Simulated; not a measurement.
Results of a calculation; reference values are marked as such.
Nd23+, 37 electrons, occupied as [Kr] 5d1 (not the ground configuration). Level of theory: scalar-relativistic Kohn-Sham, OLYP, spin-unpolarised, spherical densities, point nucleus (a radial shooting solver on a logarithmic mesh with Libxc functionals).

Unscreened Slater integrals over Kohn-Sham orbitals (eV). Empty in this configuration: 4d.

\begin{tabular}{lr}
integral & value \\ \hline
F0(5d,5d) & 22.319 \\
F2(5d,5d) & 11.613 \\
F4(5d,5d) & 8.0733 \\
F0(5d,4p) & 27.255 \\
F2(5d,4p) & 9.2645 \\
G1(5d,4p) & 2.3719 \\
G3(5d,4p) & 2.3963 \\
F0(5d,4s) & 27.421 \\
G2(5d,4s) & 2.4527 \\
F0(5d,3d) & 31.328 \\
F2(5d,3d) & 5.4893 \\
F4(5d,3d) & 2.5780 \\
G0(5d,3d) & 1.4879 \\
G2(5d,3d) & 2.0470 \\
G4(5d,3d) & 1.6601 \\
F0(5d,4d) & 27.179 \\
F2(5d,4d) & 9.4460 \\
F4(5d,4d) & 5.0351 \\
G0(5d,4d) & 2.3232 \\
G2(5d,4d) & 2.9484 \\
G4(5d,4d) & 2.5775 \\
F0(4p,4p) & 42.377 \\
F2(4p,4p) & 22.287 \\
F0(4p,4s) & 42.992 \\
G1(4p,4s) & 29.275 \\
F0(4p,3d) & 53.912 \\
F2(4p,3d) & 14.904 \\
G1(4p,3d) & 4.8496 \\
G3(4p,3d) & 4.8541 \\
F0(4p,4d) & 41.933 \\
F2(4p,4d) & 21.695 \\
G1(4p,4d) & 27.213 \\
G3(4p,4d) & 17.381 \\
F0(4s,4s) & 43.657 \\
F0(4s,3d) & 55.009 \\
G2(4s,3d) & 4.9916 \\
F0(4s,4d) & 42.538 \\
G2(4s,4d) & 21.442 \\
F0(3d,3d) & 103.68 \\
F2(3d,3d) & 52.562 \\
F4(3d,3d) & 33.748 \\
F0(3d,4d) & 53.666 \\
F2(3d,4d) & 15.006 \\
F4(3d,4d) & 7.4120 \\
G0(3d,4d) & 4.8668 \\
G2(3d,4d) & 6.0626 \\
G4(3d,4d) & 4.7409 \\
F0(4d,4d) & 41.587 \\
F2(4d,4d) & 21.359 \\
F4(4d,4d) & 14.547 \\
\end{tabular}

Derived for the open shells (J is the average intra-shell exchange parameter used in DFT+U). 5d: Racah B = F2/49 - 5 F4/441 = 0.1455 eV, C = 35 F4/441 = 0.6407 eV, C/B = 4.41, F4/F2 = 0.695, J = (F2 + F4)/14 = 1.406 eV.

Run time: the run behind this took 0.11 s of wall time on one thread (processor not recorded).
